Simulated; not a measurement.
A set of 12 reactions (substitution), with CCSD(T)/CBS values in kJ/mol:

```json
{"reaction": "`CNCSC` + `[NH2][Sn][SH]` → `C[S][Sn][NH2]` + `CSCN`", "ΔE": "-12.5"}
{"reaction": "`CO[SiH](Br)OC` + `N[Si]O` → `CO[Si]N` + `CO[SiH](O)Br`", "ΔE": "-9.5"}
{"reaction": "`[SiH3]C#CCBr` + H₂S → `[SiH3]C#CS` + `CBr`", "ΔE": "11.9"}
{"reaction": "`F[CH2][InH][SiH3]` + `C#CO` → `C#COCF` + `[SiH3][InH2]`", "ΔE": "22.8"}
{"reaction": "`N[SiH2]CS[SiH3]` + `C=N` → `C=NCS[SiH3]` + `N[SiH3]`", "ΔE": "52.3"}
{"reaction": "`CCCCCS` + CH₃NH₂ → `CCCCNC` + CH₃SH", "ΔE": "25.9"}
{"reaction": "`CO[SiH](Cl)[GeH3]` + `OCS` → `CSCO` + `O[SiH](Cl)[GeH3]`", "ΔE": "-72.6"}
{"reaction": "`C[C](=O)[InH2]` + `O=C[SiH](O)O` → `CO[SiH](O)C=O` + `O=[CH][InH2]`", "ΔE": "97.4"}
{"reaction": "`CN[Si](F)(F)NC` + `[F][AlH][SH]` → `C[S][AlH][F]` + `CN[Si](N)(F)F`", "ΔE": "-20.6"}
{"reaction": "`C[N]=[Nb]([CH3])([NH2])[F]` + `NC1(O)C=N1` → `CNC1(O)C=N1` + `[CH3][Nb](=[NH])([NH2])[F]`", "ΔE": "21.1"}
{"reaction": "`FC(F)(F)C1=CC(C(F)(F)F)=[O+][Sn-]([Cl])[O]1` + `[CH3][Al]([OH])[F]` → `[CH3][Al-]1([F])[O]C(C(F)(F)F)=CC(C(F)(F)F)=[O+]1` + `[OH][Sn][Cl]`", "ΔE": "-23.7"}
{"reaction": "`C#[C][AlH][CH2]C` + `C[SeH]` → `C[Se]C` + `C#[C][AlH][CH3]`", "ΔE": "-19.0"}
```

Isolated molecules relaxed with PBE0-D4/def2-TZVP; ΔE leaves out vibrations. CCSD(T)/CBS adds triple-zeta CCSD(T) − MP2 to the extrapolated MP2 energy (def2 sets, frozen cores). This one scheme is used for every species. DFT in def2-TZVPP. Elements past krypton have def2 core potentials. For Br, Ge, In, Nb, Se, Sn outer-core shells are correlated without core-valence functions, which leaves a few kJ/mol of doubt a bond. Scalar relativity is left out up to krypton. Each species was taken in one conformer, which may not be the lowest.

(1) Give the mean, mean absolute and largest difference (level minus CCSD(T)/CBS, kJ/mol) for: PBE-D4, r2SCAN-D4, PBE0-D4, ωB97X-V, ωB97M-V, PBE, r2SCAN, PBE0, MP2/def2-TZVPP, SCS-MP2/def2-TZVPP, CCSD/def2-TZVPP, HF/def2-QZVPP, MP2/CBS(def2), CCSD/CBS(def2). (Best estimate.)

The largest T1 diagnostic in the set is 0.020, for `[CH3][Nb](=[NH])([NH2])[F]` (customary mark 0.02).

CCSD(T)/CBS is a level of theory with its own doubt, and the functionals carry their triple-zeta basis error, so these figures describe this set and don't rank the functionals.

## Answers

(1) The calculation gave: 
```
             level  mean  mean absolute  largest
            PBE-D4  -1.9            2.8     -7.0
         r2SCAN-D4  -2.6            3.4     -9.3
           PBE0-D4  -1.7            2.7     -6.2
           ωB97X-V  -2.3            4.6    -10.2
           ωB97M-V  -1.7            2.7     -6.4
               PBE  -2.6            3.5     -8.4
            r2SCAN  -2.9            3.8    -10.2
              PBE0  -2.5            3.5     -9.9
    MP2/def2-TZVPP   0.4            2.4      9.4
SCS-MP2/def2-TZVPP  -0.6            3.1     -6.4
   CCSD/def2-TZVPP  -0.5            4.1     -7.9
     HF/def2-QZVPP  -3.6           10.0    -27.3
     MP2/CBS(def2)   1.0            4.3      9.5
    CCSD/CBS(def2)   0.1            1.5     -2.6
```

Wall times of runs on species here (3 to 20 atoms): PBE-D4/def2-TZVPP single point (48 runs), 0.2 to 27 s each on 2 to 11 threads, plus one NVIDIA H100 GPU for 8 of the runs; r2SCAN-D4/def2-TZVPP single point (48 runs), 0.45 to 28 s each on 2 to 11 threads, plus one NVIDIA H100 GPU for 8 of the runs; wB97X-V/def2-TZVPP single point (48 runs), 0.45 to 38 s each on 2 to 11 threads, plus one NVIDIA H100 GPU for 8 of the runs; MP2/def2-QZVPP single point (38 runs), 3.6 to 45 s each on 2 to 11 threads, plus one NVIDIA H100 GPU for 10 of the runs; PBE0-D4/def2-TZVP relaxation (48 runs), 0.6 s to 4.8 min each on 2 to 11 threads, plus one NVIDIA H100 GPU for 10 of the runs; PBE0-D4/def2-TZVP vibrational analysis (32 runs), 2.9 s to 5.1 min each on 2 to 11 threads, plus one NVIDIA H100 GPU for 2 of the runs. They ran on various AMD EPYC, Arm Neoverse and Intel Xeon processors (where recorded). Some hosts and some GPUs were shared, so the times are rough. The program was a development build.
